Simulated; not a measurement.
Calculated with an electronic-structure code (gas phase, PBE0-D4/def2-TZVP geometries, no zero-point term in ΔE). CCSD(T)/CBS adds triple-zeta CCSD(T) − MP2 to the extrapolated MP2 energy (def2 sets, frozen cores). DFT in def2-TZVPP. One conformer a species, not always the lowest.

Consider the redistribution: `O[SiH]([SiH3])[O][AlH2]` + `CS[SiH3]` → `[AlH2][S][SiH3]` + `CO[SiH](O)[SiH3]`.

`O[SiH]([SiH3])[O][AlH2]`:

Cartesian coordinates in Å:
```
O 1.704 0.480 -1.333
Si 0.850 -0.362 -0.205
Si 0.727 1.048 1.661
O -0.637 -0.739 -0.737
Al -2.276 -0.901 -1.095
H 2.005 0.007 -2.110
H 1.546 -1.649 0.087
H 0.010 2.306 1.312
H 2.081 1.395 2.172
H -0.027 0.372 2.753
H -3.320 -0.641 0.061
H -2.664 -1.317 -2.567
```

`CS[SiH3]`:

```xyz
9

C    -0.815    1.125   -0.627
S     0.947    0.681   -0.619
Si    0.849   -1.068    0.583
H    -1.416    0.338   -1.082
H    -0.908    2.030   -1.225
H    -1.172    1.330    0.382
H     2.237   -1.577    0.695
H    -0.026   -2.098   -0.040
H     0.305   -0.761    1.934
```

`[AlH2][S][SiH3]`:

Z-matrix (Å, degrees):
```
Si
S 1 2.141
H 1 1.485 2 111.2
H 1 1.485 2 111.2 3 -121.6
H 1 1.483 2 106.6 3 119.2
Al 2 2.180 1 98.5 3 60.8
H 6 1.578 2 117.2 1 -179.9
H 6 1.582 2 118.3 1 0.0
```

`CO[SiH](O)[SiH3]`:

Z-matrix (Å, degrees):
```
C
O 1 1.411
H 1 1.094 2 111.1
H 1 1.091 2 108.3 3 119.4
H 1 1.096 2 111.4 3 -121.2
Si 2 1.640 1 123.7 3 74.0
Si 6 2.343 2 104.5 1 172.0
O 6 1.649 2 113.1 1 -65.6
H 6 1.487 2 109.6 1 48.7
H 7 1.489 6 110.3 2 -174.4
H 7 1.490 6 109.8 2 66.7
H 7 1.487 6 111.2 2 -53.7
H 8 0.958 6 117.5 2 -68.9
```

```csv
level,ΔE (kcal/mol),difference from CCSD(T)/CBS
PBE-D4,16.0,-2.6
B97M-V,18.2,-0.4
PBE0-D4,16.4,-2.2
r2SCANh-D4,17.7,-0.9
BHLYP-D4,19.0,0.4
PBE,16.0,-2.6
BHLYP,19.1,0.5
CAM-B3LYP,19.2,0.6
HF/def2-SVP,16.0,-2.6
CCSD/def2-SVP,16.2,-2.4
CCSD(T)/CBS,18.6,0
```

Largest T1 diagnostic among the species: 0.013.

Leaving LDA and LC-ωPBE aside and taking each functional with its dispersion term where it has one, the values, not all of them listed here, spread over 3.3 kcal/mol, from PBE-D4 to CAM-B3LYP-D4. At CCSD(T), def2-SVP lies −2.8 kcal/mol from the extrapolated value and def2-TZVPP −0.4 kcal/mol.

CCSD(T)/CBS has its own doubt, a few kJ/mol and more with outer-core shells, so smaller differences from it don't rank the levels.

Wall-clock times of runs on species here (8 to 13 atoms): LC-wPBE/def2-TZVPP single point (3 runs), 1.2 to 3.6 s each; PBE0-D4/def2-TZVPP single point (4 runs), 1.2 to 4.8 s each; CCSD(T)/def2-SVP single point (4 runs), 0.7 to 9.5 s each; r2SCANh-D4/def2-TZVPP single point (4 runs), 2.2 to 8 s each; PBE0-D4/def2-TZVP relaxation (4 runs), 6.5 to 70 s each; PBE0-D4/def2-TZVP vibrational analysis (4 runs), 39 s to 4.1 min each. They ran on 2 to 4 threads of various Arm Neoverse and Intel Xeon processors (where recorded). Some hosts were shared, so the times are rough. The program was a development build.
